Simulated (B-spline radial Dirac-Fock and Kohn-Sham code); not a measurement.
Internal conversion coefficients of Ts at 267 keV

Z = 117 (tennessine), transition energy 267 keV. Method: a Dirac-Hartree-Slater potential of the neutral atom with a Latter tail (no hole, which puts coefficients of high multipoles low close above an edge), finite nucleus with surface currents. Computed with an atomic code on a B-spline grid. Subshells that would emit electrons below 1 keV are left out.

Input file task.json (cfg lists n, l and occupation; rrms is the nuclear radius in fm):

```json
{"items": [{
  "Z": 117,
  "q": 0,
  "cfg": [[1, 0, 2], [2, 0, 2], [2, 1, 6], [3, 0, 2], [3, 1, 6], [3, 2, 10], [4, 0, 2], [4, 1, 6], [4, 2, 10], [4, 3, 14], [5, 0, 2], [5, 1, 6], [5, 2, 10], [5, 3, 14], [6, 0, 2], [6, 1, 6], [6, 2, 10], [7, 0, 2], [7, 1, 5]],
  "A": 294,
  "rrms": 6.1289,
  "do": "conversion",
  "gamma": [267.0],
  "edges": {"K": 216951.54, "L1": 45224.39, "L2": 44375.17, "L3": 30227.06, "M1": 12296.88, "M2": 11817.99, "M3": 8362.44, "M4": 7545.99, "M5": 6990.69, "N1": 3621.2, "N2": 3371.82, "N3": 2368.22, "N4": 1965.03, "N5": 1810.99, "N6": 1282.75, "N7": 1236.45, "O1": 999.22, "O2": 882.13, "O3": 583.6, "O4": 408.62, "O5": 367.58, "O6": 156.85, "O7": 147.27, "P1": 213.75, "P2": 167.67, "P3": 96.38}
}]}
```

Launch: `python xray2_run.py task.json out`

```tsv
subshell	electron energy (keV)	E2	E4	M2	M4	M5
K	50.05	0.110	0.0903	16.1	7.87	4.75
L1	221.78	0.194	6.32	8.96	86.7	285
L2	222.62	1.00	52.5	1.83	25.5	96.8
L3	236.77	0.207	6.26	0.891	133	864
M1	254.70	0.0617	2.69	2.55	34.0	133
M2	255.18	0.295	19.2	0.581	10.2	43.7
M3	258.64	0.0674	2.18	0.295	52.8	382
M4	259.45	0.00145	0.768	0.00755	1.50	13.5
M5	260.01	0.000298	0.405	0.000165	1.94	31.6
N1	263.38	0.0194	0.911	0.781	11.3	45.9
N2	263.63	0.0895	6.17	0.179	3.35	14.8
N3	264.63	0.0211	0.697	0.0928	17.4	129
N4	265.03	0.000534	0.292	0.00282	0.581	5.32
N5	265.19	0.000107	0.155	5.99e-05	0.752	12.5
N6	265.72	1.12e-06	0.000224	8.65e-07	0.00318	0.0662
N7	265.76	1.10e-06	0.000404	4.79e-07	0.000571	0.0475
total		2.12	102	32.7	400	2140
```

Task: For a pure M2 transition, what fraction of decays emits a photon?

Result: 1/(1 + α) = 0.0296 with the total α = 32.7; the total includes the outer subshells that are not listed.
